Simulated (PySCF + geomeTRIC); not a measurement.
Level of theory: TPSS-D3(BJ)/def2-SVP in PySCF + geomeTRIC. fastk is a local helper that only speeds up exchange builds. No frequencies were computed at this level.

```python
import json, numpy as np
from pyscf import gto, dft
from fastk import lowrank_exchange
atoms = """
Ti     0.256848    -0.013752    -0.139916
N      0.785002     1.765602    -0.223537
C     -0.179409     2.736553     0.235137
C      1.759991     2.358943    -1.102675
H      0.306409     3.540805     0.816660
H     -0.707323     3.221495    -0.609335
H     -0.923853     2.241475     0.876340
H      1.292146     2.774950    -2.016383
H      2.288747     3.189484    -0.603232
H      2.496940     1.603398    -1.388834
N      1.520770    -0.958802    -1.117695
C      2.336777    -2.064127    -0.684409
C      1.373525    -0.935611    -2.553273
H      1.890883    -3.039120    -0.962914
H      3.338220    -2.022134    -1.147877
H      2.456990    -2.021582     0.401879
H      2.349585    -0.807341    -3.055625
H      0.934067    -1.877845    -2.935366
H      0.718023    -0.100729    -2.842755
N      0.502746    -0.523844     1.627426
C      0.785765     0.307670     2.769373
C     -0.063975    -1.792410     2.018599
H     -0.130943     0.539907     3.346191
H      1.484959    -0.195046     3.461094
H      1.244509     1.241876     2.432457
H      0.633767    -2.364929     2.656353
H     -0.999225    -1.662277     2.597432
H     -0.287457    -2.387543     1.120806
H     -1.288656    -0.258980    -0.674707
"""
def scf(charge, spin, dm0=None):
    mol = gto.M(atom=atoms, basis='def2-svp', ecp={}, charge=charge, spin=spin, verbose=3, max_memory=10080)
    mf = dft.KS(mol, xc='tpss').density_fit(auxbasis="def2-universal-jkfit")
    mf.disp = 'd3bj'
    mf.grids.level = 3
    mf.conv_tol = 1e-8
    mf.max_cycle = 120
    mf.level_shift = 0.25
    mf.kernel(dm0)
    if not mf.converged:
        mf = mf.newton().run(mf.mo_coeff, mf.mo_occ).undo_soscf()
    return mf
mf = scf(0, 0)
from pyscf.geomopt.geometric_solver import kernel as optimize
path = []
done, mol = optimize(mf, maxsteps=120, assert_convergence=False, callback=lambda env: path.append((env["energy"], bool(env["g_scanner"].converged))))
res = dict(converged=bool(done and path[-1][1]), energy=path[-1][0], path=[e for e, c in path], xyz=mol.atom_coords(unit="Angstrom").tolist(), nao=mol.nao)
json.dump(res, open("result.json", "w"))
```

Output:

```
converged SCF energy = -1253.59761277564
Geometry optimization cycle 1
converged SCF energy = -1253.59761274414
cycle 1: E = -1253.59761274  dE = -1253.6  norm(grad) = 0.0517267
Geometry optimization cycle 2
converged SCF energy = -1253.60594924831
cycle 2: E = -1253.60594925  dE = -0.0083365  norm(grad) = 0.0266638
Geometry optimization cycle 3
converged SCF energy = -1253.60714019739
cycle 3: E = -1253.6071402  dE = -0.00119095  norm(grad) = 0.0206819
Geometry optimization cycle 4
converged SCF energy = -1253.60990219523
cycle 4: E = -1253.6099022  dE = -0.002762  norm(grad) = 0.0158865
Geometry optimization cycle 5
converged SCF energy = -1253.61094402712
cycle 5: E = -1253.61094403  dE = -0.00104183  norm(grad) = 0.0121487
Geometry optimization cycle 6
converged SCF energy = -1253.61157971975
cycle 6: E = -1253.61157972  dE = -0.000635693  norm(grad) = 0.00655196
Geometry optimization cycle 7
converged SCF energy = -1253.61180885033
cycle 7: E = -1253.61180885  dE = -0.000229131  norm(grad) = 0.00605327
Geometry optimization cycle 8
converged SCF energy = -1253.61201464231
cycle 8: E = -1253.61201464  dE = -0.000205792  norm(grad) = 0.00592267
Geometry optimization cycle 9
converged SCF energy = -1253.61218765498
cycle 9: E = -1253.61218765  dE = -0.000173013  norm(grad) = 0.00489257
Geometry optimization cycle 10
converged SCF energy = -1253.61226465361
cycle 10: E = -1253.61226465  dE = -7.69986e-05  norm(grad) = 0.00296465
Geometry optimization cycle 11
converged SCF energy = -1253.61229397577
cycle 11: E = -1253.61229398  dE = -2.93222e-05  norm(grad) = 0.00218767
Geometry optimization cycle 12
converged SCF energy = -1253.61231167807
cycle 12: E = -1253.61231168  dE = -1.77023e-05  norm(grad) = 0.00169477
Geometry optimization cycle 13
converged SCF energy = -1253.61233006802
cycle 13: E = -1253.61233007  dE = -1.83899e-05  norm(grad) = 0.00139788
Geometry optimization cycle 14
converged SCF energy = -1253.61233906292
cycle 14: E = -1253.61233906  dE = -8.9949e-06  norm(grad) = 0.00114909
Geometry optimization cycle 15
converged SCF energy = -1253.61234453592
cycle 15: E = -1253.61234454  dE = -5.473e-06  norm(grad) = 0.00069529
Geometry optimization cycle 16
converged SCF energy = -1253.61234634447
cycle 16: E = -1253.61234634  dE = -1.80855e-06  norm(grad) = 0.000503551
Geometry optimization cycle 17
converged SCF energy = -1253.61234809692
cycle 17: E = -1253.6123481  dE = -1.75244e-06  norm(grad) = 0.000642076
Geometry optimization cycle 18
converged SCF energy = -1253.61235020703
cycle 18: E = -1253.61235021  dE = -2.11011e-06  norm(grad) = 0.000988497
Geometry optimization cycle 19
converged SCF energy = -1253.61235225205
cycle 19: E = -1253.61235225  dE = -2.04502e-06  norm(grad) = 0.00115262
Geometry optimization cycle 20
converged SCF energy = -1253.61235331618
cycle 20: E = -1253.61235332  dE = -1.06413e-06  norm(grad) = 0.000858232
Geometry optimization cycle 21
converged SCF energy = -1253.61235345993
cycle 21: E = -1253.61235346  dE = -1.43751e-07  norm(grad) = 0.000438593
Geometry optimization cycle 22
converged SCF energy = -1253.61235346552
cycle 22: E = -1253.61235347  dE = -5.58907e-09  norm(grad) = 0.000537812
Geometry optimization cycle 23
converged SCF energy = -1253.61235394105
cycle 23: E = -1253.61235394  dE = -4.75524e-07  norm(grad) = 0.000629458
Geometry optimization cycle 24
converged SCF energy = -1253.61235460478
cycle 24: E = -1253.6123546  dE = -6.63729e-07  norm(grad) = 0.000504147
Geometry optimization cycle 25
converged SCF energy = -1253.61235506002
cycle 25: E = -1253.61235506  dE = -4.55249e-07  norm(grad) = 0.000286291
Geometry optimization cycle 26
converged SCF energy = -1253.61235518651
cycle 26: E = -1253.61235519  dE = -1.26489e-07  norm(grad) = 0.000221737
Geometry optimization cycle 27
converged SCF energy = -1253.61235533048
cycle 27: E = -1253.61235533  dE = -1.43969e-07  norm(grad) = 0.000219292
<class 'geometric.internal.Distance'> : 31
<class 'geometric.internal.Angle'> : 63
<class 'geometric.internal.OutOfPlane'> : 16
<class 'geometric.internal.Dihedral'> : 141
<class 'geometric.internal.TranslationX'> : 1
<class 'geometric.internal.TranslationY'> : 1
<class 'geometric.internal.TranslationZ'> : 1
<class 'geometric.internal.RotationA'> : 1
<class 'geometric.internal.RotationB'> : 1
<class 'geometric.internal.RotationC'> : 1
Step    0 : Gradient = 9.605e-03/2.671e-02 (rms/max) Energy = -1253.5976127441
Step    1 : Displace = 6.461e-02/1.285e-01 (rms/max) Trust = 1.000e-01 (=) Grad = 4.951e-03/1.810e-02 (rms/max) E (change) = -1253.6059492483 (-8.337e-03) Quality = 0.932
Step    2 : Displace = 1.686e-02/2.899e-02 (rms/max) Trust = 1.414e-01 (+) Grad = 3.841e-03/1.235e-02 (rms/max) E (change) = -1253.6071401974 (-1.191e-03) Quality = 1.699
Step    3 : Displace = 5.787e-02/1.034e-01 (rms/max) Trust = 2.000e-01 (+) Grad = 2.950e-03/7.856e-03 (rms/max) E (change) = -1253.6099021952 (-2.762e-03) Quality = 1.264
Step    4 : Displace = 3.742e-02/6.486e-02 (rms/max) Trust = 2.828e-01 (+) Grad = 2.256e-03/5.823e-03 (rms/max) E (change) = -1253.6109440271 (-1.042e-03) Quality = 1.443
Step    5 : Displace = 4.550e-02/7.840e-02 (rms/max) Trust = 3.000e-01 (+) Grad = 1.217e-03/2.764e-03 (rms/max) E (change) = -1253.6115797197 (-6.357e-04) Quality = 1.223
Step    6 : Displace = 2.679e-02/5.406e-02 (rms/max) Trust = 3.000e-01 (=) Grad = 1.124e-03/2.603e-03 (rms/max) E (change) = -1253.6118088503 (-2.291e-04) Quality = 1.183
Step    7 : Displace = 2.724e-02/5.539e-02 (rms/max) Trust = 3.000e-01 (=) Grad = 1.100e-03/2.481e-03 (rms/max) E (change) = -1253.6120146423 (-2.058e-04) Quality = 1.355
Step    8 : Displace = 2.780e-02/5.313e-02 (rms/max) Trust = 3.000e-01 (=) Grad = 9.085e-04/2.422e-03 (rms/max) E (change) = -1253.6121876550 (-1.730e-04) Quality = 1.371
Step    9 : Displace = 2.115e-02/3.911e-02 (rms/max) Trust = 3.000e-01 (=) Grad = 5.505e-04/1.360e-03 (rms/max) E (change) = -1253.6122646536 (-7.700e-05) Quality = 1.143
Step   10 : Displace = 9.734e-03/1.725e-02 (rms/max) Trust = 3.000e-01 (=) Grad = 4.062e-04/1.112e-03 (rms/max) E (change) = -1253.6122939758 (-2.932e-05) Quality = 1.061
Step   11 : Displace = 4.399e-03/9.753e-03 (rms/max) Trust = 3.000e-01 (=) Grad = 3.147e-04/8.758e-04 (rms/max) E (change) = -1253.6123116781 (-1.770e-05) Quality = 1.510
Step   12 : Displace = 7.321e-03/1.356e-02 (rms/max) Trust = 3.000e-01 (=) Grad = 2.596e-04/7.031e-04 (rms/max) E (change) = -1253.6123300680 (-1.839e-05) Quality = 1.284
Step   13 : Displace = 5.198e-03/1.008e-02 (rms/max) Trust = 3.000e-01 (=) Grad = 2.134e-04/4.985e-04 (rms/max) E (change) = -1253.6123390629 (-8.995e-06) Quality = 1.394
Step   14 : Displace = 4.395e-03/9.278e-03 (rms/max) Trust = 3.000e-01 (=) Grad = 1.291e-04/3.916e-04 (rms/max) E (change) = -1253.6123445359 (-5.473e-06) Quality = 1.209
Step   15 : Displace = 1.786e-03/3.043e-03 (rms/max) Trust = 3.000e-01 (=) Grad = 9.351e-05/3.111e-04 (rms/max) E (change) = -1253.6123463445 (-1.809e-06) Quality = 1.274
Step   16 : Displace = 2.519e-03/4.894e-03 (rms/max) Trust = 3.000e-01 (=) Grad = 1.192e-04/3.723e-04 (rms/max) E (change) = -1253.6123480969 (-1.752e-06) Quality = 1.145
Step   17 : Displace = 4.811e-03/9.502e-03 (rms/max) Trust = 3.000e-01 (=) Grad = 1.836e-04/4.334e-04 (rms/max) E (change) = -1253.6123502070 (-2.110e-06) Quality = 0.919
Step   18 : Displace = 7.625e-03/1.485e-02 (rms/max) Trust = 3.000e-01 (=) Grad = 2.140e-04/6.025e-04 (rms/max) E (change) = -1253.6123522521 (-2.045e-06) Quality = 0.660
Step   19 : Displace = 7.904e-03/1.550e-02 (rms/max) Trust = 3.000e-01 (=) Grad = 1.594e-04/4.745e-04 (rms/max) E (change) = -1253.6123533162 (-1.064e-06) Quality = 0.366
Step   20 : Displace = 4.844e-03/9.222e-03 (rms/max) Trust = 3.000e-01 (=) Grad = 8.144e-05/2.405e-04 (rms/max) E (change) = -1253.6123534599 (-1.438e-07) Quality = 0.078
Step   21 : Displace = 2.406e-03/4.833e-03 (rms/max) Trust = 2.422e-03 (-) Grad = 9.987e-05/3.035e-04 (rms/max) E (change) = -1253.6123534655 (-5.589e-09) Quality = 0.005
Step   22 : Displace = 1.191e-03/2.675e-03 (rms/max) Trust = 1.203e-03 (-) Grad = 1.169e-04/3.200e-04 (rms/max) E (change) = -1253.6123539410 (-4.755e-07) Quality = 0.392
Step   23 : Displace = 1.252e-03/2.515e-03 (rms/max) Trust = 1.203e-03 (=) Grad = 9.362e-05/2.800e-04 (rms/max) E (change) = -1253.6123546048 (-6.637e-07) Quality = 0.393
Step   24 : Displace = 1.132e-03/2.294e-03 (rms/max) Trust = 1.203e-03 (=) Grad = 5.316e-05/1.430e-04 (rms/max) E (change) = -1253.6123550600 (-4.552e-07) Quality = 0.260
Step   25 : Displace = 1.200e-03/2.334e-03 (rms/max) Trust = 1.203e-03 (=) Grad = 4.118e-05/9.682e-05 (rms/max) E (change) = -1253.6123551865 (-1.265e-07) Quality = 0.066
Step   26 : Displace = 5.856e-04/1.002e-03 (rms/max) Trust = 6.002e-04 (-) Grad = 4.072e-05/9.060e-05 (rms/max) E (change) = -1253.6123553305 (-1.440e-07) Quality = 0.135
Converged! =D
```

Cost: very roughly 90 core-minutes.
